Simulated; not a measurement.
CH7NSSi2, SMILES `NC(=S)[SiH2][SiH3]`, relaxed with RKS PBE-D4/def2-SVP from a rough embedded geometry. The force threshold is 0.03 eV/Å; the program also tests the step.

Total charge 0; spin multiplicity 1.

Start:

```xyz
12

N    -1.838    0.151    1.350
C    -1.380   -0.056    0.126
S    -2.255    0.415   -1.199
Si    0.296   -0.888   -0.178
Si    1.848    0.574   -0.868
H    -2.829    0.590    1.463
H    -1.440   -0.160    2.204
H     0.718   -1.439    1.169
H     0.183   -2.040   -1.016
H     3.194   -0.041   -0.929
H     1.972    1.753    0.101
H     1.531    1.141   -2.223
```

| step | energy (eV) | largest force (eV/Å) | largest move (Å) |
| --- | --- | --- | --- |
| 1 | -29205.0523 | 3.094 | 0.000 |
| 2 | -29205.3411 | 1.438 | 0.140 |
| 3 | -29205.3774 | 0.236 | 0.066 |
| 4 | -29205.3905 | 0.143 | 0.112 |
| 5 | -29205.3947 | 0.120 | 0.120 |
| 6 | -29205.3972 | 0.080 | 0.031 |
| 7 | -29205.4021 | 0.027 | 0.102 |
| 8 | -29205.4056 | 0.199 | 0.195 |
| 9 | -29205.4074 | 0.267 | 0.011 |
| 10 | -29205.4099 | 0.019 | 0.051 |
| 11 | -29205.4108 | 0.048 | 0.075 |
| 12 | -29205.4108 | 0.038 | 0.037 |
| 13 | -29205.4111 | 0.013 | 0.017 |

End:

```xyz
12

N    -2.008   -0.032    1.378
C    -1.286    0.099    0.248
S    -1.718    1.082   -1.027
Si    0.334   -0.885   -0.006
Si    1.847    0.609   -1.002
H    -2.880    0.498    1.483
H    -1.715   -0.649    2.138
H     0.841   -1.454    1.305
H     0.018   -2.056   -0.899
H     3.256    0.091   -0.839
H     1.750    1.941   -0.311
H     1.561    0.756   -2.468
```

Run time 20 s (4 threads of an Arm Neoverse V1 on a shared host); peak host memory 0.17 GiB.
